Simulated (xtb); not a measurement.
F₃La, singlet, from a rough starting geometry (GFN-xTB shapes and energies of metal compounds can be far from the true ones).

xtb was given this input:
```
$ xtb mol.xyz --gfn 2 --opt vtight --json

# file mol.xyz
4

La     0.01135112    -0.01061311    -0.01097022
F     -1.73093807    -1.09800385     0.06223572
F      0.04322404     1.83360664    -0.75307908
F      1.58985199    -0.74596488     0.68887910
```

Task: What does this run give for the dipole moment, HOMO-LUMO gap, total energy at the end of the optimisation?

Result: 
The dipole moment is 3.70 D and the HOMO-LUMO gap is 2.68 eV. The total energy at the end of the optimisation comes out as -15.577600 Ha.
